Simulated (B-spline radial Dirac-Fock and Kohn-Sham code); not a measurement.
**Fr⁴⁺: scattering cross sections and density moments**

System: the Fr⁴⁺ ion, [Xe] 4f14 5d10 6s2 6p3.

Input file task.json (cfg lists n, l and occupation; rrms is the nuclear radius in fm):

```json
{"items": [{
  "Z": 87,
  "q": 4,
  "cfg": [[1, 0, 2], [2, 0, 2], [2, 1, 6], [3, 0, 2], [3, 1, 6], [3, 2, 10], [4, 0, 2], [4, 1, 6], [4, 2, 10], [4, 3, 14], [5, 0, 2], [5, 1, 6], [5, 2, 10], [6, 0, 2], [6, 1, 3]],
  "A": 223,
  "rrms": 5.6951,
  "do": ["scatter"],
  "s": [0.0, 0.05, 0.1, 0.15, 0.2, 0.25, 0.3, 0.35, 0.4, 0.45, 0.5, 0.6, 0.7, 0.8, 0.9, 1.0, 1.1, 1.2, 1.4, 1.6, 1.8, 2.0, 2.5, 3.0, 3.5, 4.0, 5.0, 6.0],
  "pz": [0, 0.1, 0.15, 0.22, 0.32, 0.46, 0.68, 1.0, 1.5, 2.1, 3.1, 4.6, 6.8, 9.9, 15.0, 21.0, 31.0, 46.0, 68.0, 99.0, 150.0],
  "hv_scatter": [1000, 2000, 5000, 10000, 17479.3, 30000, 100000, 500000]
}]}
```

Launch: `python xray_run.py task.json out`

Method: configuration-average Dirac-Fock orbitals. Computed with a radial B-spline solver.

- Sum of ⟨r⟩: 41.96 bohr
- Sum of ⟨r²⟩: 44.26 bohr²
- Sum of ⟨1/r⟩: 711.55 per bohr
- Langevin diamagnetic susceptibility: -35.1 × 10⁻⁶ cm³/mol
- Lamb shielding (α²/3)Σ⟨1/r⟩: 12630 ppm

Coherent scattering is the Thomson cross section weighted by f₀², without anomalous dispersion; incoherent scattering is Klein-Nishina weighted by S. The Lamb formula is the non-relativistic shielding expression. Electron correlation is left out.

```csv
hν (keV),coherent (b),incoherent (b),incoherent per electron (b)
1,4471,0.6862,0.00827
2,4182,2.282,0.0275
5,3107,7.439,0.0896
10,1928,14.15,0.171
17.4793,1092,20.92,0.252
30,545.5,27.29,0.329
100,85.65,33.94,0.409
500,4.680,23.33,0.281
```

Incoherent scattering overtakes coherent scattering between 100 and 500 keV.
